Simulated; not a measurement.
Ionisation ladder of polonium, from Po XXIII to Po XLIV. Each ion is in the ground configuration listed by NIST, and IE = E(next ion) - E(this ion). Calculated with a radial shooting solver on a logarithmic mesh with Libxc functionals: scalar-relativistic Kohn-Sham, LDA (Slater exchange, VWN5 correlation), spin-polarised, spherical densities, finite nucleus; open shells are filled with parallel spins first (spin-orbit coupling, left out, can overturn this in heavy ions); Fermi nuclear charge, rms radius 5.5628 fm.

| species | configuration | E (hartree) | IE, Delta-SCF (eV) | <r> HOMO (bohr) | IE, NIST (eV) | kind | error (eV) |
|---|---|---|---|---|---|---|---|
| Po XXIII | [Kr] 4d10 4f14 5s2 | -21984.6156 | 659.91 | 0.737 | 670 | theory | -10.1 |
| Po XXIV | [Kr] 4d10 4f14 5s1 | -21960.3642 | 691.88 | 0.731 | 700 | theory | -8.1 |
| Po XXV | [Kr] 4d10 4f14 | -21934.9380 | 786.42 | 0.407 | 740 | theory | +46.4 |
| Po XXVI | [Kr] 4d10 4f13 | -21906.0378 | 837.57 | 0.401 | 800 | theory | +37.6 |
| Po XXVII | [Kr] 4d10 4f12 | -21875.2578 | 889.82 | 0.396 | 870 | theory | +19.8 |
| Po XXVIII | [Kr] 4d10 4f11 | -21842.5576 | 943.14 | 0.390 | 930 | theory | +13.1 |
| Po XXIX | [Kr] 4d10 4f10 | -21807.8977 | 997.52 | 0.385 | 990 | theory | +7.5 |
| Po XXX | [Kr] 4d10 4f9 | -21771.2395 | 1052.9 | 0.381 | 1060 | theory | -7.1 |
| Po XXXI | [Kr] 4d10 4f8 | -21732.5453 | 1109.3 | 0.376 | 1120 | theory | -10.7 |
| Po XXXII | [Kr] 4d10 4f7 | -21691.7787 | 1180.4 | 0.370 | 1180 | theory | +0.4 |
| Po XXXIII | [Kr] 4d10 4f6 | -21648.4000 | 1239.7 | 0.365 | 1250 | theory | -10.3 |
| Po XXXIV | [Kr] 4d10 4f5 | -21602.8417 | 1300.0 | 0.361 | 1320 | theory | -20.0 |
| Po XXXV | [Kr] 4d10 4f4 | -21555.0670 | 1361.3 | 0.357 | 1380 | theory | -18.7 |
| Po XXXVI | [Kr] 4d10 4f3 | -21505.0395 | 1423.6 | 0.353 | 1440 | theory | -16.4 |
| Po XXXVII | [Kr] 4d10 4f2 | -21452.7239 | 1486.8 | 0.349 | 1510 | theory | -23.2 |
| Po XXXVIII | [Kr] 4d10 4f1 | -21398.0855 | 1550.9 | 0.346 | 1570 | theory | -19.1 |
| Po XXXIX | [Kr] 4d10 | -21341.0907 | 1879.3 | 0.366 | 1865 | theory | +14.3 |
| Po XL | [Kr] 4d9 | -21272.0263 | 1940.4 | 0.363 | 1923 | theory | +17.4 |
| Po XLI | [Kr] 4d8 | -21200.7182 | 2001.9 | 0.361 | 1986 | theory | +15.9 |
| Po XLII | [Kr] 4d7 | -21127.1505 | 2063.7 | 0.358 | 2052 | theory | +11.7 |
| Po XLIII | [Kr] 4d6 | -21051.3092 | 2125.9 | 0.356 | 2115 | theory | +10.9 |
| Po XLIV | [Kr] 4d5 | -20973.1828 | 2203.6 | 0.353 | 2177 | theory | +26.6 |

Reference values: NIST Atomic Spectra Database (exp. = measured, semi-emp. = semi-empirical, theory = theoretical value adopted there). The ionisation energy per charge of the ion left behind rises most, in proportion, at Po XXXIX ([Kr] 4d10), from 40.813 to 48.188 eV. Open shells are spherical and high-spin; term and fine-structure splittings are not resolved. Spin-orbit splitting is averaged out at the scalar-relativistic level.

Timing: 23 timed runs behind this needed 0.16 to 0.21 s of wall time each (median 0.18 s), on one thread (processor not recorded).
